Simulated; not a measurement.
Reactions of `CN([SiH3])P`.

Program: an electronic-structure code. Geometries: PBE0-D4/def2-TZVP. ΔE: electronic, gas phase. CCSD(T)/CBS adds triple-zeta CCSD(T) − MP2 to the extrapolated MP2 energy (def2 sets, frozen cores). This one scheme is used for every species, atoms too. For atomizations the MP2-based limit and the directly extrapolated one differ by several kJ/mol either way, and by 10 to 25 for some Ge, Se and Sn compounds, so smaller differences from it don't rank the levels. DFT in def2-TZVPP. No spin–orbit coupling; open shells (•) take unrestricted orbitals. Spin–orbit coupling would lower the free atoms: a little for C, Si. def2 core potentials past Kr. Bonds to Ge, In are less sure, by a few kJ/mol each and by 10 to 20 or more in all where they break to atoms, as the def2 sets lack core-valence functions. Scalar relativity is left out up to krypton. Each species was taken in one conformer, which may not be the lowest.

```
                                                                             reaction  PBE0-D4 (kcal/mol)  CCSD(T)/CBS(def2) (kcal/mol)
                            `CN([SiH3])P` + `CCN[SiH3]` → `CCN([SiH3])P` + `CN[SiH3]`                -1.3                          -1.4
                              `CN([SiH3])P` + `CNC(N)=O` → `NC(=O)N[SiH3]` + `CN(C)P`                -1.9                          -2.4
                             `CN([SiH3])P` + `[OH][GeH3]` → `[SiH3][O][GeH3]` + `CNP`               -11.3                         -12.1
                                              `CN([SiH3])P` + PH₃ → `PP` + `CN[SiH3]`                -5.7                          -4.1
`CN([SiH3])P` + `[CH3][Ge]([OH])([OH])[Cl]` → `[OH][Ge]([OH])([SiH3])[Cl]` + `CN(C)P`                20.9                          24.3
                      `CN([SiH3])P` + `C=C[SiH]1CN1` → `P[SiH]1CN1` + `C=CN(C)[SiH3]`                -7.7                          -4.0
                              `CN([SiH3])P` + `CN(C)C=S` → `CN(P)C=S` + `CN(C)[SiH3]`                 4.2                           3.5
                       `CN([SiH3])P` + `[OH][InH][Cl]` → `[SiH3][O][InH][Cl]` + `CNP`               -10.9                         -12.0
                                                          `CN([SiH3])P` → `NC[SiH2]P`                 1.7                           4.5
                                            `CN([SiH3])P` → C• + 8 H• + N• + P• + Si•               922.8                         927.3
```

Largest T1 diagnostic: 0.016, for `CN(P)C=S`.

Wall-clock times of runs on species here (4 to 15 atoms): PBE0-D4/def2-TZVPP single point (23 runs), 0.4 to 14 s each on 2 to 4 threads, plus one NVIDIA H100 GPU for one of the runs; PBE0-D4/def2-TZVP relaxation (23 runs), 2.2 s to 1.7 min each on 2 to 4 threads, plus one NVIDIA H100 GPU for one of the runs; CCSD(T)/def2-TZVPP single point (23 runs), 1 s to 5.5 min each on 2 to 4 threads, plus one NVIDIA H100 GPU for one of the runs; PBE0-D4/def2-TZVP vibrational analysis (18 runs), 8.5 s to 5 min each on 2 to 4 threads. They ran on various AMD EPYC, Arm Neoverse and Intel Xeon processors (where recorded). Some hosts and some GPUs were shared with other jobs. The program was a development build.
